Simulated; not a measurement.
Ideal-gas functions of AlFH5NSi, SMILES `F[SiH2][NH][AlH2]` at 500 K and 1 bar, from a frequency run at PBE0-D4/def2-TZVP.

Molar mass 93.11 g/mol, point group C1 (symmetry number 1), electronic degeneracy 1, moments of inertia 39.238, 255.485, 264.477 u Å². Harmonic wavenumbers (cm⁻¹, unscaled): 63, 165, 171, 312, 488, 538, 594, 608, 741, 774, 804, 861, 934, 951, 962, 1136, 1944, 1959, 2242, 2257, 3586.

Use S(trans) = R[1.5 ln M + 2.5 ln T − 1.1517]; rotational temperatures θ = 24.2544 K / I; S(rot) = R[ln(√π/σ · √(T³/θAθBθC)) + 1.5]; for each mode x = 1.438777 ν̃/T, S = R[x/(eˣ − 1) − ln(1 − e⁻ˣ)] and H = RT x/(eˣ − 1); 1 cm⁻¹ = 0.0119627 kJ/mol; R = 8.31446 J/(mol·K).

Question: By hand: the entropy, in J/(mol·K).

Answer: Translation 176.1. Rotation: θ = 0.6181, 0.0949, 0.0917 K, giving 116.5. Vibration, mode by mode: 22.52, 14.59, 14.29, 9.48, 6.14, 5.46, 4.80, 4.65, 3.43, 3.19, 2.98, 2.62, 2.22, 2.13, 2.08, 1.40, 0.20, 0.20, 0.10, 0.09, 0.00, in all 102.6. Electronic 0.0. Sum 395.2 J/(mol·K).

Question: By hand: H − E and G − E in kJ/mol, counted from the electronic energy.

Answer: Zero-point energy ½ × 22090 × 0.0119627 = 132.1; thermal vibration 27.0; translation, rotation and pV give 4 RT = 16.6. H − E = 175.7 kJ/mol, and G − E = 175.7 − 500 × 395.2/1000 = -21.9 kJ/mol.

Vibration gives 26 % of the entropy, 22.5 J/(mol·K) of it from the mode under 150 cm⁻¹: soft modes count most, and the harmonic formula is weakest for them. The sum counts one conformer and one mirror image; others add a mixing term.

Wall times of runs on this molecule (9 atoms): PBE0-D4/def2-TZVP relaxation, 21 s; PBE0-D4/def2-TZVP vibrational analysis, 1.7 min. They ran on 2 threads of Arm Neoverse V2. The hosts were shared with other jobs. The program was a development build.
